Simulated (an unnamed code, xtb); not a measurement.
Relative energy of two structures of CH4FInO

Structure I is `[CH3][In]([OH])[F]`, a singlet and structure II is a singlet given by its coordinates. Both are isolated molecules in the gas phase, relaxed with PBE0-D3(BJ)/def2-SVP; the shapes shown needn't be the lowest conformers.

I (Å):

```xyz
8

C    -0.8514   -1.9842    1.6806
F     1.3623    0.7637    1.6312
In    0.3028   -0.4996    2.6953
O     0.5869   -0.0328    4.6102
H    -0.2486   -2.3909    0.8577
H    -1.7489   -1.5028    1.2677
H    -1.1451   -2.7873    2.3683
H     0.0983   -0.6089    5.2088
```

II (Å):

| atom | x (Å) | y (Å) | z (Å) |
| --- | --- | --- | --- |
| C | -0.4492 | 1.2542 | -0.5483 |
| F | -3.0249 | -0.7360 | -1.7598 |
| In | -3.5771 | -0.4052 | 0.2194 |
| O | -1.8353 | 1.1677 | -0.7445 |
| H | -0.2593 | 1.8598 | 0.3501 |
| H | 0.0503 | 1.7497 | -1.3994 |
| H | 0.0251 | 0.2662 | -0.4011 |
| H | -2.0548 | 0.5349 | -1.4769 |

Close contacts (Å): C1–O4 1.40, F2–In3 2.08, In3–O4 2.54, C1–H5 1.10, C1–H6 1.10, C1–H7 1.11, In3–H8 2.47, O4–H8 0.99.

Estimate which is lower in electronic energy at CCSD(T)/def2-SVP + ΔMP2/def2-TZVPP, and by roughly how much.

The CCSD(T)/def2-SVP + ΔMP2/def2-TZVPP calculation puts structure II lower, by 0.477 eV.

Level by level:

| level | geometry | E(II) − E(I) (eV) | departure from the last row (eV) | job, with rough time for the two |
| --- | --- | --- | --- | --- |
| PBE0-D3(BJ)/def2-SVP | PBE0-D3(BJ)/def2-SVP | −0.836 | −0.359 | optimisation, 85 s |
| HF/def2-SVP | PBE0-D3(BJ)/def2-SVP | −0.779 | −0.301 | part of the CCSD(T) run |
| MP2/def2-SVP | PBE0-D3(BJ)/def2-SVP | −0.381 | +0.097 | part of the CCSD(T) run |
| CCSD(T)/def2-SVP | PBE0-D3(BJ)/def2-SVP | −0.619 | −0.141 | single point |
| CCSD(T)/def2-SVP + ΔMP2/def2-TZVPP | PBE0-D3(BJ)/def2-SVP | −0.477 |  | single point, 37 s |

The levels shown agree on the order. The largest departure from CCSD(T)/def2-SVP + ΔMP2/def2-TZVPP is that of PBE0-D3(BJ)/def2-SVP, 0.359 eV. Levels run at GFN2-xTB geometries aren't shown. The last row adds to CCSD(T) the change of the MP2 difference between the two basis sets, here +0.141 eV, a large step that makes the value less sure.

With harmonic frequencies from PBE0-D3(BJ)/def2-SVP (ideal gas, rigid rotor, one conformer each, 298.15 K, 1 atm): on the last row, ΔE + ΔZPE = −0.353 eV. A mode under 50 cm⁻¹ makes harmonic enthalpies and free energies unreliable, so none is given.

The correlated steps freeze 7 core orbitals; the filled d shell of In is correlated, in a basis made for valence electrons. Atoms past krypton carry core potentials in the def2 sets and no spin–orbit term is included. Run with the unnamed code; the last row on 1 thread of Arm Neoverse V2 on a shared host.

Cost: 14 timed runs behind this (inputs of 8 atoms), on one thread of Arm Neoverse V2. The machines were shared with other jobs. The unnamed code was a development build.
